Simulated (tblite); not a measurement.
A geometry optimisation, step by step.

Species: C₆H₁₄ClFSi.
Numbering: `[CH3:1][CH2:2][C@@:3]([CH3:4])([SiH3:5])[C@:6]([CH3:7])([F:8])[Cl:9]` (hydrogens: H10, H11, H12 on C1; H13, H14 on C2; H15, H16, H17 on C4; H18, H19, H20 on Si5; H21, H22, H23 on C7)

Computed with GFN2-xTB (tblite), gas phase: L-BFGS steps from a force-field or distance-geometry start until the largest atomic force falls under 0.01 eV/Å. 5 of its 92 geometries are shown.

Step 0: E = -843.7461 eV, largest atomic force 1.324 eV/Å
```
atom  x, y, z in Å  |  force x, y, z in eV/Å
C1      2.438   -0.248   -0.331   -0.337   0.156   0.191
C2      0.967   -0.682   -0.466   -0.005  -0.370   0.704
C3     -0.061    0.086    0.422   -0.453   0.828  -0.537
C4      0.440    0.263    1.872   -0.185  -0.235   0.358
Si5    -0.332    1.950   -0.304    0.009  -0.670   0.297
C6     -1.476   -0.634    0.412    1.239   0.244  -0.398
C7     -2.084   -0.919   -0.960   -0.338  -0.040   0.042
F8     -2.354    0.141    1.113   -0.042   0.027   0.107
Cl9    -1.391   -2.220    1.288    0.058   0.161   0.000
H10     2.809   -0.414    0.685   -0.102   0.043  -0.255
H11     3.049   -0.835   -1.015   -0.060   0.006   0.043
H12     2.563    0.805   -0.584   -0.027  -0.097   0.052
H13     0.940   -1.750   -0.189   -0.134   0.240  -0.017
H14     0.697   -0.622   -1.518   -0.162   0.159  -0.017
H15     0.749   -0.695    2.310   -0.119   0.087  -0.190
H16    -0.339    0.676    2.542    0.261  -0.197  -0.570
H17     1.305    0.932    1.944   -0.281  -0.117  -0.268
H18     0.956    2.674   -0.199   -0.312  -0.186   0.007
H19    -1.380    2.656    0.473    0.331  -0.254  -0.241
H20    -0.707    1.837   -1.736    0.092   0.044   0.305
H21    -1.463   -1.580   -1.557    0.081   0.026   0.147
H22    -3.068   -1.393   -0.840    0.306   0.042   0.143
H23    -2.262    0.001   -1.511    0.178   0.105   0.096
```

Step 23: E = -843.9540 eV, largest atomic force 0.031 eV/Å
```
atom  x, y, z in Å  |  force x, y, z in eV/Å
C1      2.386   -0.241   -0.324    0.014   0.009   0.006
C2      0.936   -0.691   -0.453   -0.005   0.001   0.008
C3     -0.061    0.120    0.390   -0.010   0.026  -0.001
C4      0.424    0.249    1.839   -0.001   0.004   0.005
Si5    -0.316    1.903   -0.303   -0.007  -0.019   0.017
C6     -1.411   -0.600    0.401    0.019   0.002  -0.016
C7     -2.046   -0.897   -0.944   -0.010  -0.012  -0.015
F8     -2.309    0.151    1.126   -0.003  -0.008   0.011
Cl9    -1.300   -2.179    1.291   -0.018   0.011  -0.006
H10     2.757   -0.400    0.684    0.020  -0.001   0.018
H11     3.010   -0.817   -1.004   -0.007  -0.020  -0.014
H12     2.496    0.810   -0.575   -0.015   0.022  -0.010
H13     0.875   -1.742   -0.154    0.004  -0.014  -0.001
H14     0.652   -0.628   -1.506   -0.012  -0.001  -0.011
H15     0.715   -0.721    2.239    0.003   0.011   0.009
H16    -0.370    0.653    2.464    0.003  -0.016   0.006
H17     1.275    0.922    1.909    0.004  -0.004  -0.017
H18     0.941    2.635   -0.159    0.018   0.012   0.021
H19    -1.364    2.573    0.456   -0.020   0.005  -0.003
H20    -0.660    1.836   -1.725    0.015  -0.006  -0.026
H21    -1.421   -1.569   -1.521    0.013  -0.015  -0.009
H22    -3.013   -1.369   -0.786   -0.019  -0.003   0.020
H23    -2.200    0.028   -1.494    0.014   0.015   0.008
```

Step 46: E = -843.9664 eV, largest atomic force 0.050 eV/Å
```
atom  x, y, z in Å  |  force x, y, z in eV/Å
C1      2.360   -0.216   -0.384    0.003   0.005   0.003
C2      0.918   -0.706   -0.444    0.043  -0.025  -0.005
C3     -0.064    0.112    0.409    0.035  -0.023  -0.025
C4      0.442    0.237    1.851   -0.007  -0.013   0.004
Si5    -0.294    1.893   -0.292    0.011  -0.006  -0.012
C6     -1.417   -0.600    0.421   -0.008   0.032  -0.018
C7     -2.051   -0.883   -0.929   -0.004  -0.002   0.000
F8     -2.308    0.151    1.154   -0.010   0.000  -0.003
Cl9    -1.314   -2.180    1.304   -0.016  -0.026   0.007
H10     2.773   -0.335    0.614   -0.003   0.012  -0.012
H11     2.974   -0.797   -1.070   -0.029   0.019   0.007
H12     2.429    0.832   -0.667   -0.007  -0.014  -0.013
H13     0.894   -1.747   -0.110   -0.002  -0.012   0.001
H14     0.589   -0.684   -1.486    0.030   0.003   0.011
H15     0.765   -0.726    2.241   -0.019  -0.035  -0.011
H16    -0.351    0.615    2.493   -0.004   0.021   0.016
H17     1.279    0.927    1.906   -0.001  -0.008   0.022
H18     0.859    2.685    0.137   -0.002   0.032  -0.015
H19    -1.519    2.491    0.220   -0.034   0.009   0.001
H20    -0.323    1.820   -1.755    0.000   0.008  -0.019
H21    -1.476   -1.626   -1.472    0.015   0.001  -0.003
H22    -3.058   -1.268   -0.779   -0.006   0.006   0.040
H23    -2.114    0.033   -1.513    0.014   0.015   0.022
```

Step 68: E = -843.9727 eV, largest atomic force 0.026 eV/Å
```
atom  x, y, z in Å  |  force x, y, z in eV/Å
C1      2.356   -0.188   -0.411    0.006   0.003  -0.009
C2      0.930   -0.723   -0.428   -0.017  -0.001   0.002
C3     -0.054    0.099    0.419   -0.009   0.005   0.008
C4      0.446    0.209    1.864    0.002   0.000  -0.004
Si5    -0.284    1.877   -0.299    0.009   0.005  -0.012
C6     -1.415   -0.596    0.430   -0.011   0.013  -0.005
C7     -2.061   -0.856   -0.918   -0.002   0.001   0.000
F8     -2.294    0.162    1.173    0.012  -0.015   0.002
Cl9    -1.336   -2.185    1.299   -0.008  -0.019  -0.008
H10     2.793   -0.260    0.580    0.011  -0.002   0.005
H11     2.970   -0.772   -1.093    0.022  -0.012  -0.006
H12     2.384    0.850   -0.732   -0.007   0.021  -0.005
H13     0.939   -1.755   -0.067   -0.007  -0.014   0.016
H14     0.585   -0.738   -1.464   -0.003  -0.002  -0.008
H15     0.722   -0.771    2.252    0.000   0.000   0.007
H16    -0.332    0.622    2.504   -0.001   0.009  -0.015
H17     1.313    0.860    1.926   -0.003   0.005   0.009
H18     0.782    2.733    0.222   -0.006  -0.010   0.008
H19    -1.585    2.416    0.079    0.004   0.012   0.002
H20    -0.174    1.802   -1.760   -0.004  -0.002   0.002
H21    -1.513   -1.617   -1.464    0.007   0.006  -0.005
H22    -3.080   -1.205   -0.761   -0.002  -0.005   0.013
H23    -2.094    0.064   -1.498    0.006   0.002   0.003
```

Step 91: E = -843.9744 eV, largest atomic force 0.010 eV/Å
```
atom  x, y, z in Å  |  force x, y, z in eV/Å
C1      2.357   -0.179   -0.421   -0.002   0.001  -0.001
C2      0.938   -0.735   -0.414    0.003  -0.002   0.000
C3     -0.053    0.091    0.420    0.006   0.000   0.000
C4      0.435    0.213    1.869    0.000   0.000  -0.002
Si5    -0.276    1.867   -0.303   -0.004   0.005   0.004
C6     -1.413   -0.607    0.427    0.004   0.000   0.004
C7     -2.069   -0.840   -0.920    0.002   0.001  -0.002
F8     -2.288    0.134    1.191    0.004   0.005   0.003
Cl9    -1.326   -2.215    1.263   -0.003   0.000  -0.002
H10     2.805   -0.225    0.568   -0.002   0.003  -0.005
H11     2.976   -0.767   -1.096   -0.001   0.000   0.003
H12     2.367    0.854   -0.762    0.003  -0.002  -0.003
H13     0.964   -1.758   -0.029   -0.004   0.000   0.001
H14     0.587   -0.779   -1.448   -0.001   0.001   0.006
H15     0.677   -0.766    2.280   -0.002   0.006  -0.002
H16    -0.337    0.663    2.489    0.005  -0.005   0.002
H17     1.321    0.839    1.928   -0.006  -0.002   0.003
H18     0.793    2.716    0.222   -0.003  -0.001  -0.002
H19    -1.573    2.418    0.078    0.004  -0.004   0.002
H20    -0.172    1.790   -1.764    0.002  -0.001  -0.002
H21    -1.516   -1.576   -1.494    0.002  -0.005  -0.001
H22    -3.081   -1.209   -0.760    0.000  -0.005  -0.003
H23    -2.121    0.096   -1.472   -0.007   0.005  -0.005
```

Q: Summarise the path.

A: The energy falls by 5.26 kcal/mol from step 0 to step 91; nine tenths of that is first reached at step 15. It falls at every step. The largest force goes from 1.324 to 0.010 eV/Å. Among the bonds C3–Si5 changes most, from 2.019 to 1.931 Å; the atoms move by 0.220 Å rms after alignment.

Q: Follow the three bonds and two angles with the largest change from start to end.

A: 
```csv
step,E above end (kcal/mol),largest force (eV/Å),C3–Si5 (Å),C3–C6 (Å),Si5–H19 (Å),H22–C7–H23 (°),C1–C2–H13 (°)
0,5.26,1.324,2.019,1.587,1.484,105.9,105.9
4,1.57,0.385,1.926,1.540,1.455,107.8,106.9
8,0.77,0.193,1.930,1.533,1.456,108.5,108.2
12,0.57,0.083,1.930,1.529,1.458,108.4,108.0
16,0.51,0.061,1.929,1.530,1.458,108.7,108.2
20,0.49,0.036,1.927,1.530,1.457,108.5,108.2
24,0.46,0.036,1.930,1.530,1.457,108.5,108.3
28,0.45,0.031,1.930,1.529,1.458,108.7,108.3
32,0.40,0.055,1.932,1.529,1.457,109.0,108.4
36,0.33,0.096,1.928,1.528,1.458,108.8,108.7
40,0.27,0.076,1.930,1.530,1.458,108.7,109.0
44,0.21,0.077,1.928,1.528,1.459,108.5,108.5
47,0.16,0.038,1.929,1.529,1.458,108.8,108.3
51,0.11,0.036,1.932,1.528,1.459,109.0,108.4
55,0.08,0.034,1.932,1.528,1.458,108.7,108.7
59,0.07,0.029,1.932,1.529,1.458,108.8,108.8
63,0.06,0.027,1.932,1.529,1.458,109.0,108.8
67,0.04,0.026,1.931,1.529,1.458,108.7,108.6
71,0.03,0.020,1.932,1.529,1.458,108.6,108.8
75,0.02,0.017,1.931,1.529,1.459,108.9,108.8
79,0.01,0.020,1.931,1.528,1.458,108.8,108.8
83,0.01,0.017,1.932,1.528,1.459,108.7,108.9
87,0.00,0.014,1.931,1.529,1.458,108.7,108.7
91,0.00,0.010,1.931,1.529,1.459,108.8,108.7
```

What follows is the cost of the whole relaxation. Hardware: one thread, Arm Neoverse N1 (aarch64), no GPU, shared host with 64 logical CPUs at a one-minute load of 58. Cost: 1.5 s of wall time.
